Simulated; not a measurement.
Trend from Hf4+ to Rn4+: ionisation energy by Delta-SCF between NIST ground configurations, and size. Calculated with a radial shooting solver on a logarithmic mesh with Libxc functionals: Dirac Kohn-Sham, PBE, spin-unpolarised, spherical densities, finite nucleus; open shells are shared between the two j in proportion to 2j + 1; Fermi nuclear charge, rms radius of each element as measured or else 0.836 A^(1/3) + 0.57 fm.

species       configuration  configuration of the ion  IE (eV)  NIST (eV)       kind  outermost  <r> outermost (bohr)
Hf4+              [Xe] 4f14                 [Xe] 4f13   69.543      68.37  semi-emp.      5p3/2                  1.33
Ta4+          [Xe] 4f14 5d1                 [Xe] 4f14   47.516      48.27  semi-emp.      5d5/2                  1.75
W4+           [Xe] 4f14 5d2             [Xe] 4f14 5d1   50.060       51.6  semi-emp.      5d5/2                  1.68
Re4+          [Xe] 4f14 5d3             [Xe] 4f14 5d2   52.586         52     theory      5d5/2                  1.61
Os4+          [Xe] 4f14 5d4             [Xe] 4f14 5d3   55.093         55     theory      5d5/2                  1.55
Ir4+          [Xe] 4f14 5d5             [Xe] 4f14 5d4   57.579         57     theory      5d5/2                  1.50
Pt4+          [Xe] 4f14 5d6             [Xe] 4f14 5d5   60.045         56     theory      5d5/2                  1.45
Au4+          [Xe] 4f14 5d7             [Xe] 4f14 5d6   62.493         60     theory      5d5/2                  1.40
Hg4+          [Xe] 4f14 5d8             [Xe] 4f14 5d7   64.926       61.2       exp.      5d5/2                  1.36
Tl4+          [Xe] 4f14 5d9             [Xe] 4f14 5d8   67.345       62.6       exp.      5d5/2                  1.31
Pb4+         [Xe] 4f14 5d10             [Xe] 4f14 5d9   69.753       68.8  semi-emp.      5d5/2                  1.28
Bi4+     [Xe] 4f14 5d10 6s1            [Xe] 4f14 5d10   56.500      54.86       exp.      6s1/2                  1.95
Po4+                   [Hg]        [Xe] 4f14 5d10 6s1   59.612         57     theory      6s1/2                  1.89
At4+               [Hg] 6p1                      [Hg]   47.442     50.390  semi-emp.      6p3/2                  2.23
Rn4+               [Hg] 6p2                  [Hg] 6p1   50.332         53     theory      6p3/2                  2.14

Reference values: NIST Atomic Spectra Database (exp. = measured, semi-emp. = semi-empirical, theory = theoretical value adopted there). Spin polarisation and multiplet splitting are left out, so open shells lie too high by an amount that depends on their filling. Sharing an open shell by 2j + 1 raises it above the true ground level by a part of the spin-orbit splitting, which enters the differences from NIST.

Beside tabulated values, note that spin-unpolarised runs miss the spin-polarisation part of the exchange energy of open shells.

Run times: 30 timed runs behind this took 0.19 to 0.22 s of wall time each (median 0.21 s), on one thread (processor not recorded).
